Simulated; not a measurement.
Basis-set extrapolation for CH$_{9}$N$_{3}$Si, SMILES `C[Si](N)(N)N` (PBE0-D4/def2-TZVP geometry, frozen core, the Gaussian-basis code of the program). Multiplicity 1, RHF reference.

|  | def2-TZVPP | def2-QZVPP |
| --- | --- | --- |
| HF | -495.615308 | -495.635448 |
| MP2 correlation | -0.949002 | -1.016841 |
| CCSD(T) correlation | -1.029141 | not run |

Energies in hartree. Use E(X) = E(∞) + A·exp(−7.88·√X) for Hartree–Fock and E(X) = E(∞) + B·X^(−2.97) for correlation, with X = 3 and 4, and add CCSD(T) minus MP2 of the smaller set to the MP2 limit.

What is the CCSD(T) energy at the basis-set limit?

HF limit: -495.635448 + (-0.020140) × 0.13774 = -495.63822. MP2 limit: -1.016841 + (-0.067839) × 0.74074 = -1.06709. Higher-order term: -1.029141 − (-0.949002) = -0.08014. Total: -496.78545 hartree, 3.84 eV below CCSD(T)/def2-TZVPP.

Wall times of runs on this molecule (14 atoms): PBE0-D4/def2-TZVPP single point, 1.4 s; PBE0-D4/def2-TZVP relaxation, 25 s. They ran on one NVIDIA H100 GPU, with 2 threads of AMD EPYC 7R13. The hosts and some GPUs were shared with other jobs. The program was a development build.
